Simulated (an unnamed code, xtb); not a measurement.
## CH8O2Si3: 4 structures ranked

4 gas-phase structures of CH8O2Si3, from a drawn sample of its isomers (lower ones may exist). Each was relaxed with GFN2-xTB; where two conformers were screened, the lower at r2SCAN-D4/def2-SVP is listed:

A. `O=C[SiH2][Si@@H](O)[SiH3]`, a singlet
B. `O=C[Si](O)([SiH3])[SiH3]`, a singlet
C. `O=C[SiH2][SiH2][SiH2]O`, a singlet
D. `O=C[Si@@H]([SiH3])[SiH2]O`, a singlet

**Question.** Estimate their order in r2SCAN-D4/def2-SVP energy at these geometries, lowest first.

**Answer.** Calculated order at r2SCAN-D4/def2-SVP: C (0.0), D (0.3), B (3.2), A (8.2) kcal/mol. Less than 1 kcal/mol parts C and D, so the order within that pair means little.

Energies above the lowest of each column, in kcal/mol; the last columns are at B3LYP-D3(BJ)/def2-SVP geometries:

```csv
structure,GFN2-xTB,HF/STO-3G,r2SCAN-D4/def2-SVP,B3LYP-D3(BJ)/def2-SVP,CCSD(T)/def2-SVP + ΔMP2/def2-TZVPP
C,0.0,1.2,0.0,0.0,0.0
D,0.7,1.1,0.3,1.2,1.3
B,3.1,0.0,3.2,4.6,3.1
A,2.9,5.7,8.2,7.4,6.2
```

CCSD(T)/def2-SVP + ΔMP2/def2-TZVPP puts C lowest; HF/STO-3G picks B. Some further structures that were screened fall inside this span and aren't listed. Flexible structures stand in one conformer each, not always the lowest. ΔMP2 is the change of the MP2 energy from the smaller to the larger basis.

Over these structures GFN2-xTB departs from r2SCAN-D4/def2-SVP by 2.0 kcal/mol on average once a common shift is removed. The r2SCAN-D4/def2-SVP energy: about 2.2 s on a shared host (unnamed code).

Hardware used for the timed run behind this: 2 threads of Intel Xeon 6975P-C (Granite Rapids). The machine was shared, and the unnamed code was a development build.
